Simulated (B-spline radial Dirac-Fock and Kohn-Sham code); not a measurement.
# Elastic scattering of 17.3 keV positrons by atomic curium

Level of theory: relativistic (Dirac) partial waves in the static field of the Dirac-Fock atom, without polarisation or absorption potentials; a radial finite-basis atomic code.

```
θ (°)  dσ/dΩ (Å²/sr)
    0            217
  0.5            182
    1            118
    2           43.8
    4           9.45
    8           1.24
   12          0.364
   16          0.151
   24         0.0418
   32         0.0171
   45        0.00586
   60        0.00233
   75        0.00116
   90       0.000673
  105       0.000443
  120       0.000322
  135       0.000254
  150       0.000215
  165       0.000196
  180       0.000189
```

The total elastic cross section is 0.861 Å², the first transport cross section 0.0147 Å² and the second, weighted with (3/2) sin²θ, 0.0322 Å². The mean deflection is ⟨1 − cos θ⟩ = 0.0171, and 0.26 % of the collisions scatter beyond 90°.

Values without a named source are computed, but for edge energies of neutral atoms, which are taken from tables.
